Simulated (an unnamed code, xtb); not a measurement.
Ranking isomers of C4H8BNSi

10 gas-phase structures of C4H8BNSi, from a drawn sample of its isomers (lower ones may exist). Each was relaxed with GFN2-xTB:

A. `Bn1cccc1[SiH3]`, a singlet
B. `Bn1ccc([SiH3])c1`, a singlet
C. `Bc1cc[nH]c1[SiH3]`, a singlet
D. `Bc1cccn1[SiH3]`, a singlet
E. `Bc1ccn([SiH3])c1`, a singlet
F. `Bc1c[nH]c([SiH3])c1`, a singlet
G. `Bc1[nH]ccc1[SiH3]`, a singlet
H. `Bc1ccc([SiH3])[nH]1`, a singlet
I. `Bc1cc([SiH3])c[nH]1`, a singlet
J. `Bc1c[nH]cc1[SiH3]`, a singlet

Question: Make a reasoned guess at their ranking by r2SCAN-D4/def2-SVP single-point energy.

Answer: Calculated order at r2SCAN-D4/def2-SVP: A (0.0), B (0.7), D (4.9), E (10.1), I (10.9), G (11.0), H (11.6), J (14.5), C (15.1), F (15.3) kcal/mol. Less than 1 kcal/mol parts A and B; E and I; I and G; G and H; J and C; C and F, so the order within those pairs means little.

Energies above the lowest of each column, in kcal/mol; the last columns are at PBE-D3(BJ)/def2-SVP geometries and were run for some of them only (a dash: not run or not comparable):

| structure | GFN2-xTB | HF/STO-3G | r2SCAN-D4/def2-SVP | PBE-D3(BJ)/def2-SVP | CCSD(T)/def2-SVP + ΔMP2/def2-TZVPP |
| --- | --- | --- | --- | --- | --- |
| A | 0.6 | 0.5 | 0.0 | 0.0 | 0.0 |
| B | 1.3 | 0.0 | 0.7 | 0.3 | 0.0 |
| D | 0.0 | 9.9 | 4.9 | 4.9 | 5.0 |
| E | 3.1 | 11.8 | 10.1 | 10.0 | 8.6 |
| I | 20.4 | 23.2 | 10.9 | 10.5 | 14.3 |
| G | 20.4 | 23.7 | 11.0 | 10.6 | 14.6 |
| H | 19.3 | 22.6 | 11.6 | – | – |
| J | 24.1 | 26.4 | 14.5 | – | – |
| C | 22.9 | 26.0 | 15.1 | – | – |
| F | 23.2 | 25.8 | 15.3 | – | – |

CCSD(T)/def2-SVP + ΔMP2/def2-TZVPP puts B lowest of those it was run on, with A within 1 kcal/mol; GFN2-xTB picks D. CCSD(T)/def2-SVP + ΔMP2/def2-TZVPP orders those it was run on as B (0.0), A (0.0), D (5.0), E (8.6), I (14.3), G (14.6) kcal/mol. Less than 1 kcal/mol parts B and A; I and G, so the order within those pairs means little. Flexible structures stand in one conformer each, not always the lowest. Frequencies (GFN2-xTB) were run for A, B, D, E, G, I alone. ΔMP2 is the change of the MP2 energy from the smaller to the larger basis.

Over these structures GFN2-xTB departs from r2SCAN-D4/def2-SVP by 5.4 kcal/mol on average once a common shift is removed. The r2SCAN-D4/def2-SVP energy: about 1.6 s on a shared host (unnamed code).

Hardware for the timed runs behind this: 2 threads of Intel Xeon 6975P-C (Granite Rapids). The machines were shared with other jobs. The unnamed code was a development build.
